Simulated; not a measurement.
Reactions of `[CH3][AlH][SH]`.

Calculated with an electronic-structure code (gas phase, PBE0-D4/def2-TZVP geometries, no zero-point term in ΔE). CCSD(T)/CBS is the MP2 limit (def2-TZVPP, def2-QZVPP) plus CCSD(T) − MP2 in def2-TZVPP, frozen cores. This one scheme is used for every species. DFT in def2-TZVPP. def2 core potentials past Kr. For Br, Ge, I, Se, Sn outer-core shells are correlated without core-valence functions, which leaves a few kJ/mol of doubt a bond. Scalar relativity is left out up to krypton. Each species was taken in one conformer, which may not be the lowest.

| reaction | B2PLYP (kcal/mol) | r2SCAN-D4 (kcal/mol) | CCSD(T)/CBS(def2) (kcal/mol) |
| --- | --- | --- | --- |
| `[CH3][AlH][SH]` + `OCO[SiH2]S` → `[CH3][Al]([OH])[SH]` + `CO[SiH2]S` | -43.8 | -42.4 | -43.4 |
| `[CH3][AlH][SH]` + `[SeH][SiH2]Br` → `[CH3][Al]([SH])[Br]` + `[SiH3][SeH]` | -18.0 | -17.9 | -17.9 |
| `[CH3][AlH][SH]` + `[OH][GeH]([Cl])[CH2]Cl` → `[CH3][Al]([SH])[Cl]` + `[CH3][GeH]([OH])[Cl]` | -60.6 | -61.4 | -60.6 |
| `[CH3][AlH][SH]` + `OBN([SiH3])[SiH3]` → `[CH3][AlH][N]([SiH3])[SiH3]` + `OBS` | 13.1 | 12.3 | 12.8 |
| `[CH3][AlH][SH]` + `C[CH2][AlH][I]` → `[CH3][AlH][I]` + `C[CH2][AlH][SH]` | 0.3 | 0.2 | 0.3 |
| `[CH3][AlH][SH]` + `C=NB(O)F` → `C=[N][AlH][SH]` + `CB(O)F` | -6.5 | -6.0 | -6.0 |
| `[CH3][AlH][SH]` + `[SiH3][SnH3]` → `[CH3][AlH][SnH2][SiH3]` + H₂S | 18.7 | 18.9 | 17.1 |
| `[CH3][AlH][SH]` + `NBO` → `[CH3][AlH][O]BN` + H₂S | -6.1 | -4.4 | -5.1 |
| `[CH3][AlH][SH]` + `C[SiH2]CBr` → `C[SiH2][CH2][AlH][SH]` + `CBr` | -2.6 | -3.4 | -3.1 |
| `[CH3][AlH][SH]` + `CCI` → `CCCI` + `[AlH2][SH]` | 11.5 | 12.0 | 10.6 |

Largest T1 diagnostic: 0.013, for `OBS`.

Wall-clock times of runs on species here (3 to 15 atoms): PBE0-D4/def2-TZVPP single point (30 runs), 0.25 to 8.5 s each on 2 to 4 threads, plus one NVIDIA H100 GPU for one of the runs; PBE0-D4/def2-TZVP vibrational analysis (21 runs), 2.9 s to 6.4 min each on 2 to 4 threads, plus one NVIDIA H100 GPU for one of the runs. They ran on various AMD EPYC, Arm Neoverse and Intel Xeon processors (where recorded). Some hosts and some GPUs were shared with other jobs. The program was a development build.
